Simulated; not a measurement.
All-electron atom: neutral nitrogen in [He] 2s1.5 2p3 3d0.5 (fractional occupations, a model configuration). All-electron calculation, non-relativistic Kohn-Sham, PBE, spin-polarised, spherical densities, point nucleus; open shells are filled with parallel spins first. Program: a radial shooting solver on a logarithmic mesh with Libxc functionals.

Unscreened Slater integrals over Kohn-Sham orbitals (hartree). They are taken over the spin-up orbitals.

integral        value
F0(3d,3d)    0.059910
F2(3d,3d)    0.034136
F4(3d,3d)    0.023080
F0(3d,2p)    0.074365
F2(3d,2p)   0.0015250
G1(3d,2p)  0.00015561
G3(3d,2p)  8.5122e-05
F0(3d,2s)    0.074369
G2(3d,2s)  7.1976e-05
F0(3d,1s)    0.074375
G2(3d,1s)  1.4286e-07
F0(2p,2p)     0.69755
F2(2p,2p)     0.31580
F0(2p,2s)     0.70563
G1(2p,2s)     0.43214
F0(2p,1s)      1.0004
G1(2p,1s)     0.10311
F0(2s,2s)     0.71828
F0(2s,1s)      1.0177
G0(2s,1s)    0.074993
F0(1s,1s)      4.0973

Derived for the open shells (J is the average intra-shell exchange parameter used in DFT+U). 2p: J = F2/5 = 0.06316 hartree. 3d: Racah B = F2/49 - 5 F4/441 = 0.0004350 hartree, C = 35 F4/441 = 0.001832 hartree, C/B = 4.21, F4/F2 = 0.676, J = (F2 + F4)/14 = 0.004087 hartree.

The run behind this took 0.28 s of wall time on one thread (processor not recorded).
